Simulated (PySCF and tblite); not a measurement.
3 regioisomers of C₆H₇N:

| isomer | SMILES |
| --- | --- |
| A | [CH3:1][c:2]1[cH:3][cH:4][cH:5][n:6][cH:7]1 |
| B | [CH3:1][c:2]1[cH:3][cH:4][n:5][cH:6][cH:7]1 |
| C | [CH3:1][c:2]1[cH:3][cH:4][cH:5][cH:6][n:7]1 |

Computed spectrum of one of them (conformer average at 298.15 K; GFN2-xTB geometries, energies BLYP/pcSseg-1 (IEF-PCM, cyclohexane) (D3(BJ) added where defined), GIAO shieldings BLYP/pcSseg-1 (IEF-PCM, cyclohexane); references on GFN2-xTB geometries), in ppm: ¹H (against TMS): 8.68 (1H), 8.59 (1H), 7.57 (1H), 7.19 (1H), 2.46 (3H). ¹³C (against TMS): 154.5 (1C), 151.2 (1C), 140.3 (1C), 139.7 (1C), 127.7 (1C), 22.2 (1C). Of the H, only those on carbon are given.

(1) Which isomer is it?

Shifts are unscaled: against experiment ¹³C can be off by 15 ppm or more and ¹H by 0.8 ppm. At least one structure keeps an imaginary mode at the tight-binding level. A nearly planar conformer is counted with its mirror image, so its weight may be doubled.

Answers

(1) A. Signals are matched in order of shift, without assignment. After a straight-line scaling (slope 0.85 to 1.15) of computed carbon shifts, the largest errors are A 1.1 ppm (at 139.7), B 12.5 ppm (at 139.7), C 12.8 ppm (at 139.7). Assigned: ¹H (against TMS): 8.68 (H7, 1H), 8.59 (H5, 1H), 7.57 (H3, 1H), 7.19 (H4, 1H), 2.46 (H1, 3H). ¹³C (against TMS): 154.5 (C7), 151.2 (C5), 140.3 (C3), 139.7 (C2), 127.7 (C4), 22.2 (C1). For comparison, at another level (GFN2-xTB geometries, energies PBE0/def2-SVP (IEF-PCM, cyclohexane) (D3(BJ) added where defined), GIAO shieldings KT3/pcSseg-1 (IEF-PCM, cyclohexane)) the isomers give: A: ¹H (against TMS): 8.54 (H7, 1H), 8.47 (H5, 1H), 7.52 (H3, 1H), 7.11 (H4, 1H), 2.43 (H1, 3H). ¹³C (against TMS): 143.3 (C7), 140.3 (C5), 129.8 (C3), 128.1 (C2), 117.7 (C4), 21.5 (C1). B: ¹H (against TMS): 8.54 (H4/H6, 2H), 7.02 (H3/H7, 2H), 2.48 (H1, 3H). ¹³C (against TMS): 142.8 (C4/C6), 140.5 (C2), 118.7 (C3/C7), 24.2 (C1). C: ¹H (against TMS): 8.51 (H6, 1H), 7.63 (H4, 1H), 7.20 (H3, 1H), 6.97 (H5, 1H), 2.67 (H1, 3H). ¹³C (against TMS): 151.3 (C2), 142.2 (C6), 129.2 (C4), 117.5 (C3), 115.2 (C5), 27.3 (C1).

Timing: the run behind this (14 atoms in its input) took 2.7 min (wall time) on one thread of Intel Xeon Platinum 8488C, with a peak memory of 0.86 GiB. The host was shared with other jobs.
